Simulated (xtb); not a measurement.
Here is a job for xtb.
```
$ xtb mol.xyz --gfn 2 --json

# file mol.xyz
12

N      1.80389178     0.38626777    -0.22442841
C      0.55694421     0.17700189     0.49221348
C     -0.55492179    -0.18446869    -0.49175578
N     -1.75934788    -0.55072401     0.23450925
H      2.55231782     0.59994733     0.42532920
H      1.71475544     1.17096056    -0.86238442
H      0.23886758     1.05364064     1.08495630
H      0.69696335    -0.65910161     1.18080159
H     -0.23414157    -1.04963774    -1.07605929
H     -0.70278446     0.65914184    -1.18994644
H     -2.49325710    -0.81799969    -0.41196303
H     -2.09666295     0.23904307     0.77595401
```

**Question.** What does this run give for the dipole moment, total energy, partial charges in atom order, HOMO-LUMO gap?

**Answer.** 
The dipole moment is 2.33 D, the total energy is -14.168876 Ha and the partial charges in atom order comes out as N1 -0.34, C2 0.02, C3 0.02, N4 -0.34, H5 0.14, H6 0.13, H7 0.00, H8 0.05, H9 0.05, H10 0.00, H11 0.14, H12 0.13. The HOMO-LUMO gap is 10.50 eV.
